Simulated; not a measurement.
```yaml
crystal:
  periodic: [false, false, false]
  atoms:
    - {symbol: Li, position_ang: [-1.482949, 0.495803, -0.546824]}
    - {symbol: Li, position_ang: [0.023353, -0.879788, 1.340761]}
    - {symbol: Li, position_ang: [1.211552, 0.684576, -0.464320]}
    - {symbol: Te, position_ang: [0.042219, -0.229756, -0.204417]}
basis:
  gaussian: {orbitals: def2-SVPD}
total_charge: 1
hamiltonian: {xc: {name: SVWN5}}
scf: {lower_state_search: off}
```

```sh
$ dft run in.yaml --threads 4 --pin off --events-out ev --progress --plain --max-ram 3916MiB
```

Shortened log:

```
Functional definition: SVWN5
827 factors; their error is unknown
mean field evaluation 1: about -7860.6411 eV, gradient 4.8e1 eV
mean field evaluation 2: about -7856.8986 eV, gradient 6.5e1 eV
mean field evaluation 4: about -7868.1484 eV, gradient 3.1e0 eV
mean field evaluation 8: about -7868.1878 eV, gradient 1.0e-1 eV
mean field evaluation 16: about -7868.1423 eV, gradient 2.8e-6 eV
mean field -7868.14230182 eV, -289.1488963735 hartree, gradient 2.8e-6 eV, S^2 0.000000; 0 other end points of the search recorded, 0 dependent functions left out
reference -7868.14237152 eV, -289.1488989348 hartree; 16, 16 occupied and 55, 55 virtual orbitals, 827 factors
Total energy: -7868.14237152 eV, -289.1488989348 hartree
Checks for a lower state left out: stability, starts, cluster_reference, orbital_swaps, neighbouring_geometries, increment
```

In this input the geometry is squeezed to about two thirds of its size. The calculation finished and met its thresholds. The result belongs to that input, not to the species as meant.

In the def2 sets Te takes a core potential; there is no spin–orbit coupling.

The calculation behind this (4 atoms in its input) took 0.25 s (wall time) on 4 threads of Arm Neoverse V2. The host was shared, so the time is rough. The program was a development build.
